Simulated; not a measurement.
Reactions of `[BH2][GaH2]`.

Gas-phase electronic energies from the program, PBE0-D4/def2-TZVP geometries. CCSD(T)/CBS adds triple-zeta CCSD(T) − MP2 to the extrapolated MP2 energy (def2 sets, frozen cores). This one scheme is used for every species. Functionals use def2-TZVPP. def2 core potentials past Kr. For Ga, In, Se outer-core shells are correlated without core-valence functions, which leaves a few kJ/mol of doubt a bond. Scalar relativity is left out up to krypton. Each species was taken in one conformer, which may not be the lowest.

```json
{"reaction": "`[BH2][GaH2]` + `C[C@H]1C[Si@H]1Cl` → `B[C@H]1C[Si@H]1Cl` + `[CH3][GaH2]`", "B2PLYP (kJ/mol)": "-100", "CCSD(T)/CBS(def2) (kJ/mol)": "-98"}
{"reaction": "`[BH2][GaH2]` + `[OH][AlH2]` → `[AlH2][O][GaH2]` + BH₃", "B2PLYP (kJ/mol)": "-99", "CCSD(T)/CBS(def2) (kJ/mol)": "-90"}
{"reaction": "`[BH2][GaH2]` + `[CH3][AlH][O][SiH2]C` → `[BH2][AlH][O][SiH2]C` + `[CH3][GaH2]`", "B2PLYP (kJ/mol)": "31", "CCSD(T)/CBS(def2) (kJ/mol)": "31"}
{"reaction": "`[BH2][GaH2]` + `[NH2][AlH][OH]` → `B[O][AlH][NH2]` + `[GaH3]`", "B2PLYP (kJ/mol)": "-162", "CCSD(T)/CBS(def2) (kJ/mol)": "-151"}
{"reaction": "`[BH2][GaH2]` + `CCO[Si](C)(F)F` → `[BH2][GaH][O]CC` + `C[SiH](F)F`", "B2PLYP (kJ/mol)": "51", "CCSD(T)/CBS(def2) (kJ/mol)": "54"}
{"reaction": "`[BH2][GaH2]` + `CN[SiH2][SiH2]N` → `CN[SiH2][GaH2]` + `B[SiH2]N`", "B2PLYP (kJ/mol)": "-11", "CCSD(T)/CBS(def2) (kJ/mol)": "-8"}
{"reaction": "`[BH2][GaH2]` + `CNC` → `C[N](C)[GaH2]` + BH₃", "B2PLYP (kJ/mol)": "-69", "CCSD(T)/CBS(def2) (kJ/mol)": "-70"}
{"reaction": "`[BH2][GaH2]` + `NB1CS1` → `[GaH2][NH]B1CS1` + BH₃", "B2PLYP (kJ/mol)": "-66", "CCSD(T)/CBS(def2) (kJ/mol)": "-67"}
{"reaction": "`[BH2][GaH2]` + `C[SeH]` → `B[Se]C` + `[GaH3]`", "B2PLYP (kJ/mol)": "-114", "CCSD(T)/CBS(def2) (kJ/mol)": "-112"}
{"reaction": "`[BH2][GaH2]` + `[CH3][In]([NH2])[OH]` → `[CH3][In]([OH])[GaH2]` + `BN`", "B2PLYP (kJ/mol)": "-219", "CCSD(T)/CBS(def2) (kJ/mol)": "-206"}
```

Largest T1 diagnostic: 0.015, for `[CH3][In]([OH])[GaH2]`.

Wall times of runs on species here (4 to 15 atoms): PBE0-D4/def2-TZVPP single point (27 runs), 0.45 to 12 s each on 2 to 4 threads, plus one NVIDIA H100 GPU for 3 of the runs; PBE0-D4/def2-TZVP vibrational analysis (21 runs), 3.5 s to 3.3 min each on 2 to 4 threads, plus one NVIDIA H100 GPU for 3 of the runs. They ran on various AMD EPYC, Arm Neoverse and Intel Xeon processors (where recorded). Some hosts and some GPUs were shared, so the times are rough. The program was a development build.
